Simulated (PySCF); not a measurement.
An unknown shows these calculated signals:

1H NMR (300 MHz, computed): δ 4.08 (qq, J = 7.3, 6.7 Hz, 1H), 1.26 (br s, 1H), 1.26 (d, J = 7.3 Hz, 3H).

13C{1H} NMR (computed): δ 133.7 (C, q, J = 347.3 Hz), 72.2 (CH, q, J = 33.0 Hz), 16.1 (CH3, q, J = 1.5 Hz).

All values are calculated (PySCF 2.14.0 with density-fitted response routines): GIAO KT3/pcSseg-2 shieldings, PBE0-D3(BJ)/def2-SVP geometry, couplings computed with B3LYP/pcJ-1 (spin–dipole term only in couplings to heteroatoms). Non-relativistic Hamiltonian, in vacuum, fast rotation and ring inversion assumed for equivalent nuclei, single conformer.

References, each an isolated molecule treated in the same way: 1H and 13C against TMS.

Which of these does the molecule contain: an OH group, a tert-butyl group, a carboxylic acid, a CF3 group, an S-methyl group?

Results:


- An OH group: yes (δH 1.26 (br s)).
- A tert-butyl group: no.
- A carboxylic acid: no.
- A CF3 group: yes (δC 133.7).
- An S-methyl group: no.

The data belong to `C([C@H](C)O)(F)(F)F`, C3H5F3O; they needn't prove each group on their own.

Carbon signals by region: 1 in the sp2 and nitrile region (100–160 ppm), 1 at 50–100 ppm, 1 below 50 ppm.

Exchangeable OH/NH protons stand at their gas-phase positions; hydrogen bonding in a real sample shifts them, mostly to higher δ. Common functionals overestimate the size of one-bond C–F couplings by tens of Hz; these are unscaled. Multiplet labels drop couplings under 1 Hz and merge nearly equal ones. Unscaled 3J(H,H) at this level run about 10 % above measured values. Shifts are as computed, not scaled to solution data. Of 1211 compounds with measured shifts, 218 miss one by over three times the rms of a fit or turn the order of signals round; such compounds aren't used in these exercises. Couplings to exchangeable protons are dropped.

Wall-clock times with 12 atoms in the input: B3LYP/pcJ-1 indirect spin-spin coupling, 32 s; KT3/pcSseg-2 NMR shielding, 48 s. They ran on one thread (processor not recorded). Each time covers all that its run computed.
